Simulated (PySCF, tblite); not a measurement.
Isomers of C5H8ClFSi. Level: GFN2-xTB in tblite, geometry and Hessian alike; calculated harmonic values, unscaled, isolated species. Errors from tens to a few hundred cm⁻¹ against measured bands are possible. Modes of hydrogen on silicon can be 10 to 20 % off. One conformer each.

Electronic energies: PBE0/pcSseg-1 single points on the GFN2-xTB geometries (PySCF, gas phase).

```csv
SMILES,"electronic energy, lowest = 0 (kcal/mol)"
C=C1C[Si@@H](CCl)[C@H]1F,49.3
FC[C@H]1C=C1[SiH2]CCl,73.5
F[C@@H]1C=CCC[Si@@H]1Cl,0.0
```

Problem. How do GFN2-xTB zero-point energies change the relative energies?

Solution. 
```
                  SMILES  ZPE (kcal/mol)  of it from modes above 1550 cm⁻¹  electronic (kcal/mol)  with ZPE, lowest = 0 (kcal/mol)  lowest mode (cm⁻¹)  rings
 F[C@@H]1C=CCC[Si@@H]1Cl            73.4                              35.6                    0.0                              0.0                  45      1
C=C1C[Si@@H](CCl)[C@H]1F            71.1                              36.0                   49.3                             46.9                  32      1
   FC[C@H]1C=C1[SiH2]CCl            69.2                              35.0                   73.5                             69.3                  32      1
```

The zero-point energies span 4.2 kcal/mol, from `FC[C@H]1C=C1[SiH2]CCl` to `F[C@@H]1C=CCC[Si@@H]1Cl`. The order is unchanged.

Problem. And how do the electronic energies of GFN2-xTB itself compare?

Solution. `F[C@@H]1C=CCC[Si@@H]1Cl` 0.0; `C=C1C[Si@@H](CCl)[C@H]1F` 52.0; `FC[C@H]1C=C1[SiH2]CCl` 71.0 kcal/mol, lowest = 0. Against the energies above, taken from the same isomer `F[C@@H]1C=CCC[Si@@H]1Cl`, the largest difference is 2.7 kcal/mol.

Problem. What do entropy and thermal enthalpy add at 298.15 K and 1 bar (rigid rotor, harmonic oscillator, one conformer each)?

Solution. 
| SMILES | point group | symmetry number | S (cal/(mol K)) | H − H(0) (kcal/mol) | ZPE + H − H(0) − TS (kcal/mol) |
| --- | --- | --- | --- | --- | --- |
| F[C@@H]1C=CCC[Si@@H]1Cl | C1 | 1 | 93.4 | 6.14 | 51.7 |
| C=C1C[Si@@H](CCl)[C@H]1F | C1 | 1 | 100.5 | 6.77 | 47.9 |
| FC[C@H]1C=C1[SiH2]CCl | C1 | 1 | 103.8 | 7.14 | 45.4 |

Wall-clock times with 16 atoms in the input: PBE0/pcSseg-1 NMR shielding in PySCF (3 runs), 58 s to 2.2 min each. They ran on one thread of Arm Neoverse N1 or Intel Xeon at 2.5 GHz. Each time covers all that its run computed. The hosts were shared with other jobs.
